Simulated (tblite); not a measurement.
Write Cartesian coordinates for `CC(C)(C)c1pc(Cl)cs1` as optimised with GFN2-xTB.

```
atom  x, y, z in Å
C1    -1.3303   -1.4611    0.0162
C2    -0.8616   -0.0010    0.0136
C3    -1.4734    0.7288   -1.1817
C4    -1.3033    0.6838    1.3127
C5     0.6406    0.0409   -0.0837
P6     1.5229    0.8035   -1.3398
C7     3.0892    0.3535   -0.6238
Cl8    4.5644    0.8109   -1.3931
C9     3.0910   -0.3535    0.5304
S10    1.5514   -0.7332    1.1704
H11   -1.0088   -1.9616   -0.8944
H12   -2.4151   -1.5067    0.0727
H13   -0.9164   -1.9937    0.8694
H14   -2.5590    0.7017   -1.1230
H15   -1.1528    1.7686   -1.1978
H16   -1.1630    0.2578   -2.1124
H17   -2.3887    0.6981    1.3765
H18   -0.9407    1.7092    1.3401
H19   -0.9105    0.1536    2.1776
H20    3.9589   -0.6889    1.0672
```

Orientation and origin are arbitrary. Atoms count from 1 in this order. P6 (phosphorus bonded to 2 C) is bent (angle 92.6°). The C–C distances run from 1.353 Å (C7–C9, aromatic) to 1.534 Å (C2–C4, drawn single), a spread of 0.181 Å. The 5-membered ring C5–P6–C7–C9–S10 has internal angles of 92.6° to 118.4° (sum 540°, against 540° for a flat polygon); it is planar, 0.00 Å rms from its mean plane, widest ring torsion 0°. S10 (thiophene-type sulfur) is bent (angle 95.9°).

Bonds between heavy atoms (Å): C1–C2 1.533, C2–C3 1.528, C2–C4 1.534, C2–C5 1.506, C5–P6 1.714, P6–C7 1.780, C7–Cl8 1.725, C7–C9 1.353, C9–S10 1.710, C5–S10 1.732.

Structure optimised with GFN2-xTB, isolated species.

Point group: Cs (tolerance 0.08 Å). Its GFN2-xTB frequencies are all real (lowest 21 cm⁻¹). 2 starts were optimised and ended at 0.00 and 0.07 kcal/mol (GFN2-xTB); the lowest of these is shown.

Run on one thread, Arm Neoverse V2, on a shared host. This is the geometry optimisation.

These are computed values.
